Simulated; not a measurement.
# Which method gave which barrier?

Saddle point of CH9AsBN, singlet (CH₆BN ([BH2][NH][CH3]) + AsH₃ → BAsH₄ ([BH2][AsH2]) + CH₅N ([CH3][NH2]) (still joined by a long B–N bond); bonds formed: B1–As7, N2–H6; bonds broken: H6–As7; bonds weakened to dative contacts: B1–N2), PBE0-D4/def2-TZVP structure:

B1  (-0.721, 0.868, 0.384)
N2  (0.087, -0.341, 0.833)
C3  (-0.242, -1.671, 0.380)
H4  (-0.686, 1.807, 1.126)
H5  (-1.725, 0.632, -0.226)
H6  (0.583, 0.516, -0.188)
As7  (0.448, 1.847, -1.420)
H8  (0.556, -0.282, 1.721)
H9  (-0.349, -1.667, -0.709)
H10  (0.551, -2.378, 0.632)
H11  (-1.187, -2.033, 0.802)
H12  (1.897, 2.007, -0.973)
H13  (0.787, 0.697, -2.362)
(Å)

Program: an electronic-structure code. Basis: def2-TZVPP, with def2-QZVPP for the basis limit. Cores are frozen in the correlated methods. Filled d shells of the heavier atoms are correlated. The def2 sets are not built for correlating such inner shells, so the correlated values are less sure here. Extrapolation: Hartree–Fock as exp(−7.88 √X), correlation as X^−2.97. Four methods, as single points on the PBE0-D4 structures, gave these electronic barriers from the start structure: 1.329, 1.470, 1.607, 2.535 eV.

Problem. The methods were, in alphabetical order, HF, MP2, PBE-D4, PBE0-D4. Which gave which? (Judge from chemistry; the calculation decides.)

Solution. Computed: PBE-D4 1.329; PBE0-D4 1.470; MP2 1.607; HF 2.535 eV. For comparison, CCSD(T) at an estimated basis limit (MP2 extrapolated from triple and quadruple zeta, plus CCSD(T) − MP2 in triple zeta) gives 1.719 eV.

T1 diagnostic: at most 0.012.

Labels in which every atom is bracketed show which atoms are joined, not bond orders.

For scale, one of the runs: CCSD(T)/def2-TZVPP, 267 basis functions, launched by `dft run in.yaml --threads 8 --pin off --events-out ev --progress --plain --max-ram 19148MiB`. The run took 110 s on 8 CPU threads of an Arm Neoverse V2 (shared host), with 7 GiB of host memory at its peak.
